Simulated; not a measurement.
Species: Kr2+. Configuration: [Ar] 3d10 4s2 4p4. Calculated with a radial shooting solver on a logarithmic mesh with Libxc functionals: scalar-relativistic Kohn-Sham, PBE, spin-unpolarised, spherical densities, finite nucleus; Fermi nuclear charge, rms radius 4.1884 fm.

Radial electron density D(r) = 4 pi r^2 rho(r):

| r (bohr) | D(r) (e/bohr) |
|---|---|
| 0.004415 | 6.664 |
| 0.005889 | 10.45 |
| 0.007791 | 15.64 |
| 0.01039 | 22.62 |
| 0.01386 | 30.78 |
| 0.01849 | 38.66 |
| 0.02466 | 43.90 |
| 0.03289 | 44.31 |
| 0.04386 | 40.36 |
| 0.0585 | 36.95 |
| 0.07802 | 40.42 |
| 0.1041 | 49.75 |
| 0.1377 | 53.29 |
| 0.1837 | 43.24 |
| 0.2449 | 31.02 |
| 0.3267 | 32.26 |
| 0.4357 | 37.18 |
| 0.5812 | 28.78 |
| 0.7751 | 14.12 |
| 1.034 | 6.716 |
| 1.379 | 5.189 |
| 1.839 | 3.465 |
| 2.453 | 1.298 |
| 3.246 | 0.2570 |
| 4.329 | 0.02103 |
| 5.773 | 0.0005570 |

D(r) has 3 maxima, at r = 0.0292, 0.130, 0.432 bohr, and minima at 0.0599, 0.274 bohr, inside which lie 2.06, 11.03 electrons.

Timing: the run behind this took 0.09 s on one thread (processor not recorded).
